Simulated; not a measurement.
Born–Oppenheimer molecular dynamics of H7N3Si (11 atoms, charge 0, multiplicity 1). It goes on from the last frame of an earlier run, with new velocities.

Method: RKS BHLYP/STO-3G.

| Item | Value |
| --- | --- |
| ensemble | NVT, Nosé–Hoover chain |
| time step | 0.5 fs |
| steps asked | 166 |
| set temperature | 500 K |
| thermostat | time constant 300 fs, chain length 3 |
| seed | 790254 |

First frame:

```xyz
11
Properties=species:S:1:pos:R:3
Si -0.048 -0.013 -0.027
N -0.034 -0.167 1.803
H -0.801 -0.379 2.499
H 0.651 0.334 2.358
H 1.337 -0.222 -0.135
N -0.769 1.245 -0.790
H -1.595 1.417 -0.297
H -0.239 2.137 -0.956
N -1.036 -1.322 -0.510
H -0.791 -2.124 -0.016
H -1.242 -1.554 -1.509
```

What does the run give?

All steps were run.

* steps done: 166
* time covered: 83 fs
* mean temperature over the second half: 824 K
* spread of the potential energy over the second half: 13.8 meV per atom
* mean potential energy of the second half above the start: -37.0 meV per atom

The conserved energy stayed within 0.75 meV per atom of its start (net change -0.45 meV per atom), so the integration is sound. The mean temperature of the second half is 65 % above the set value. A run of 0.083 ps of so small a system gives no equilibrium averages. Limits of this set-up: minimal basis.

What happens to the structure?

The same pairs are bonded in the first frame and the last. Pairs count as bonded within 1.25 times the sum of covalent radii (0.12 Å more for H–H). This is one draw of velocities; another would differ in detail.

How do temperature and energy run in time?


```
time (fs)  T (K)  potential energy less start (eV)  conserved less start (meV/atom)
        0    500                             0.000                             0.00
      2.5    840                            -0.403                            -0.62
        5    961                            -0.540                            -0.29
      7.5   1133                            -0.743                            -0.53
       10   1101                            -0.708                            -0.66
     12.5    692                            -0.226                            -0.19
       15    567                            -0.086                            -0.51
     17.5    517                            -0.023                            -0.14
       20    844                            -0.409                            -0.50
     22.5    976                            -0.562                            -0.42
       25   1028                            -0.623                            -0.43
     27.5    950                            -0.537                            -0.64
       30    596                            -0.122                            -0.25
     32.5    524                            -0.040                            -0.41
       35    594                            -0.122                            -0.35
     37.5    759                            -0.314                            -0.30
       40    940                            -0.528                            -0.55
     42.5    908                            -0.491                            -0.35
       45    867                            -0.448                            -0.61
     47.5    618                            -0.157                            -0.39
       50    543                            -0.070                            -0.28
     52.5    770                            -0.338                            -0.58
       55    829                            -0.404                            -0.25
     57.5    901                            -0.493                            -0.50
       60    854                            -0.439                            -0.41
     62.5    702                            -0.263                            -0.26
       65    753                            -0.328                            -0.65
     67.5    711                            -0.275                            -0.15
       70   1010                            -0.632                            -0.72
     72.5    938                            -0.548                            -0.46
       75    824                            -0.416                            -0.25
     77.5    986                            -0.610                            -0.60
       80    911                            -0.522                            -0.24
     82.5    878                            -0.491                            -0.61
```

Time of the run: 5.1 min on 1 thread of Arm Neoverse V1, with other jobs on the host, peak memory 0.077 GiB.
